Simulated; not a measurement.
Input:

```yaml
crystal:
  periodic: [false, false, false]
  atoms:
    - { symbol: B, position_ang: [0.0, 0.0, 0.0] }
    - { symbol: H, position_ang: [0.0, 0.0, 1.54] }
    - { symbol: "N", position_ang: [1.3423, 0.0, -0.775] }
    - { symbol: H, position_ang: [1.8089, -0.9179, -1.0268] }
    - { symbol: H, position_ang: [1.7937, 0.9179, -1.0532] }
    - { symbol: "N", position_ang: [-1.3423, 0.0, -0.775] }
    - { symbol: H, position_ang: [-2.0112, -0.8164, -0.6764] }
    - { symbol: H, position_ang: [-1.5914, 0.8164, -1.4036] }
    - { symbol: O, position_ang: [-0.2139, 1.6086, 0.5392] }
    - { symbol: H, position_ang: [-1.1525, 1.9139, 0.3252] }
    - { symbol: H, position_ang: [-0.1135, 0.8538, 1.537] }
basis:
  gaussian: { orbitals: "6-31G*" }
hamiltonian:
  xc: { name: BHLYP }
relax:
  f_tol: 0.15
  max_steps: 25
  restrain:
    - { distance: [0, 8], at: 1.41, k: 30.0 }
    - { distance: [10, 1], at: 0.66, k: 30.0 }
    - { distance: [0, 1], at: 2.39, k: 30.0 }
    - { distance: [10, 8], at: 2.21, k: 30.0 }
```

Command:

```bash
$ dft run input.yaml --threads 1 --pin off --max-ram 2048MiB --backend cpu --events-out ev --progress --plain --runs-dir out
```

Hardware: 1 thread of Intel(R) Xeon(R) Platinum 8488C (Sapphire Rapids), with other jobs on the host.

Question: Roughly how long does this run take, and how much memory?

Answer: 23 s, with a peak of 0.16 GiB, for 9 ionic steps.
